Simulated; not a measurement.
All-electron atom: the thulium ion Tm3+ in [Kr] 4d10 4f12 5s2 5p5.75 5f0.25 (fractional occupations, a model configuration).

All-electron calculation, scalar-relativistic Kohn-Sham, SCAN, spin-polarised, spherical densities, finite nucleus; open shells are filled with parallel spins first (spin-orbit coupling, left out, can overturn this in heavy ions); meta-GGA in the generalised Kohn-Sham scheme; Fermi nuclear charge, rms radius 5.2256 fm. Program: a radial shooting solver on a logarithmic mesh with Libxc functionals.

Energy parts (Ry):
part                       energy
total                 -27131.9630
kinetic                29486.7786
electron-nucleus      -66511.0330
Hartree                10462.6739
exchange-correlation    -570.3825

Orbitals (lengths in bohr, moments of r in powers of bohr; <r^-3> diverges for s and p1/2):
\begin{tabular}{lrrrr}
orbital & occ. & eigenvalue (Ry) & <r^2> & <r^-3> \\ \hline
1s up & 1 & -4365.318 & 0.0005486 & - \\
1s down & 1 & -4365.317 & 0.0005486 & - \\
2s up & 1 & -740.4818 & 0.008509 & - \\
2s down & 1 & -740.4772 & 0.008509 & - \\
2p up & 3 & -653.8193 & 0.006945 & 15130 \\
2p down & 3 & -653.8151 & 0.006945 & 15130 \\
3s up & 1 & -169.3220 & 0.05568 & - \\
3s down & 1 & -169.2411 & 0.05564 & - \\
3p up & 3 & -142.9014 & 0.05621 & 3285 \\
3p down & 3 & -142.8169 & 0.05616 & 3288 \\
3d up & 5 & -110.2615 & 0.04695 & 432.4 \\
3d down & 5 & -110.1923 & 0.04690 & 432.8 \\
4s up & 1 & -35.91810 & 0.2790 & - \\
4s down & 1 & -35.74284 & 0.2793 & - \\
4p up & 3 & -27.18553 & 0.3163 & 741.6 \\
4p down & 3 & -27.01388 & 0.3168 & 740.0 \\
4d up & 5 & -15.55912 & 0.3768 & 82.73 \\
4d down & 5 & -15.38877 & 0.3781 & 82.44 \\
4f up & 7 & -2.88405 & 0.7089 & 12.22 \\
4f down & 5 & -2.72284 & 0.7325 & 12.05 \\
5s up & 1 & -6.43809 & 1.621 & - \\
5s down & 1 & -6.37098 & 1.633 & - \\
5p up & 3 & -4.35475 & 2.207 & 100.1 \\
5p down & 2.75 & -4.29471 & 2.228 & 99.05 \\
5f up & 0.25 & -0.73388 & 26.95 & 0.1610 \\
\end{tabular}

The highest occupied level is 5f up at -9.985 eV. The spin density at the nucleus is -2.105 e/bohr^3 (1s -0.106, 2s -0.798, 3s -9.945, 4s 4.954, 5s 3.789). The density falls to 0.001 e/bohr^3 at r = 3.17 bohr. Summed over all electrons, <r^2> = 38.57 bohr^2, which gives a Langevin (diamagnetic) susceptibility term of -30.6 x 10^-6 cm^3/mol. The electron density at the nucleus is 1.002e+06 e/bohr^3 (large components only).

Time and hardware: the calculation behind this took 0.32 s (wall time) on one thread (processor not recorded).
